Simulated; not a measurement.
In(NHMe2)Me3 (C₅H₁₆InN), 23 atoms. Hardware: 2 threads of AMD EPYC 7R13 on a shared host and a share (18 GiB) of an NVIDIA H100 80GB HBM3.

In the def2 sets In takes a core potential; there is no spin–orbit coupling. Correlated methods freeze 10 core orbitals; core or outer-core shells of In are correlated, in sets that lack core-valence functions.

How many basis functions does each of these runs have, and roughly what does it cost? HF/def2-TZVP, charge 1 doublet at the geometry of the charge 0 singlet, energy, from earlier orbitals; r2SCAN-D4/def2-TZVP, charge 0 singlet, energy, from earlier orbitals; PBE0-D4/def2-SVP, charge 0 singlet, energy, from earlier orbitals; PBE-D4/def2-SVP, charge 0 singlet, relaxation, 6 steps; PBE-D4/def2-SVP, charge 0 singlet, energy, from earlier orbitals; PBE-D4/def2-TZVP, charge 0 triplet at the geometry of the charge 0 singlet, energy, from earlier orbitals; RPA@PBE/def2-TZVP, charge 0 singlet, energy, from earlier orbitals; r2SCAN-D4/def2-TZVP, charge 0 triplet at the geometry of the charge 0 singlet, energy, from earlier orbitals; PBE-D4/def2-TZVP, charge 0 singlet, energy and forces, from earlier orbitals; HF/def2-TZVP, charge 0 singlet, energy, from earlier orbitals; r2SCAN0-D4/def2-TZVP, charge 0 singlet, energy, from earlier orbitals; PBE-D4/def2-TZVP, charge 1 doublet at the geometry of the charge 0 singlet, energy, from earlier orbitals.

Other jobs shared the machine, so times can vary by a factor of up to 3.

| run | functions | fitting or Cholesky vectors | wall time | peak host memory (GiB) |
| --- | --- | --- | --- | --- |
| PBE0-D4/def2-SVP, charge 0 singlet, energy, from earlier orbitals | 190 | 2257 | 1.2 s | 0.86 |
| PBE-D4/def2-SVP, charge 0 singlet, energy, from earlier orbitals | 190 | 2206 | 1.5 s | 0.85 |
| HF/def2-TZVP, charge 0 singlet, energy, from earlier orbitals | 332 | 2595 | 1.9 s | 0.86 |
| r2SCAN0-D4/def2-TZVP, charge 0 singlet, energy, from earlier orbitals | 332 | 2240 | 2.3 s | 0.9 |
| r2SCAN-D4/def2-TZVP, charge 0 singlet, energy, from earlier orbitals | 332 | 2147 | 2.8 s | 0.91 |
| PBE-D4/def2-TZVP, charge 1 doublet at the geometry of the charge 0 singlet, energy, from earlier orbitals | 332 | 2147 | 3.1 s | 0.96 |
| RPA@PBE/def2-TZVP, charge 0 singlet, energy, from earlier orbitals | 332 | 2474 | 3.1 s | 1.6 |
| HF/def2-TZVP, charge 1 doublet at the geometry of the charge 0 singlet, energy, from earlier orbitals | 332 | 2595 | 3.2 s | 0.97 |
| PBE-D4/def2-TZVP, charge 0 singlet, energy and forces, from earlier orbitals | 332 | 2147 | 3.2 s | 0.86 |
| PBE-D4/def2-TZVP, charge 0 triplet at the geometry of the charge 0 singlet, energy, from earlier orbitals | 332 | 2147 | 3.8 s | 1 |
| r2SCAN-D4/def2-TZVP, charge 0 triplet at the geometry of the charge 0 singlet, energy, from earlier orbitals | 332 | 2147 | 7.5 s | 1.1 |
| PBE-D4/def2-SVP, charge 0 singlet, relaxation, 6 steps | 190 | 2206 | 7.5 s | 0.85 |
